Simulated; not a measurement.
Reaction (formal exchange of groups at a Ge–H bond): `N#[C][GeH]([C]#N)[C]#N` + `N#COC=O` → `N#[C][Ge]([C]#N)([C]#N)[C]#N` + `O=CO`

Gas-phase electronic energies from the program, PBE0-D4/def2-TZVP geometries. CCSD(T)/CBS is the MP2 limit (def2-TZVPP, def2-QZVPP) plus CCSD(T) − MP2 in def2-TZVPP, frozen cores. This one scheme is used for every species. DFT in def2-TZVPP. HSE06 is defined as in plane-wave codes. For Ge outer-core shells are correlated without core-valence functions, which leaves a few kJ/mol of doubt a bond. Scalar relativity is left out up to krypton. One conformer a species, not always the lowest.

Problem. Is it downhill or uphill in electronic energy at CCSD(T)/CBS, and by how much? (An estimate is asked.)

Solution. The program gave: Downhill: ΔE = -109.4 kJ/mol.

Problem. What do these levels give: r2SCANh-D4, ωB97M-V, r2SCAN, HSE06, MP2/def2-TZVPP, CCSD/def2-TZVPP? (An estimate is asked.)

Solution. Computed: r2SCANh-D4 -95.0, ωB97M-V -102.5, r2SCAN -92.7, HSE06 -92.6, MP2/def2-TZVPP -117.2, CCSD/def2-TZVPP -110.8 kJ/mol.

Largest T1 diagnostic among the species: 0.017.

From r2SCAN to r2SCAN0 (25 % exact exchange), in def2-TZVPP and without D4, ΔE moves by −3.1 kJ/mol. In def2-TZVPP, CCSD(T) changes the Hartree–Fock value by −8.9 kJ/mol (the triples alone add −0.2 kJ/mol) and MP2 changes it by −15.0 kJ/mol.

Wall times of runs on species here (5 to 9 atoms): PBE0-D4/def2-TZVPP single point (4 runs), 1.6 to 3.6 s each on 2 to 4 threads, plus one NVIDIA H100 GPU for one of the runs; CCSD(T)/def2-QZVPP single point, 8 min on 2 threads. They ran on various AMD EPYC and Arm Neoverse processors. The hosts and some GPUs were shared with other jobs. The program was a development build.
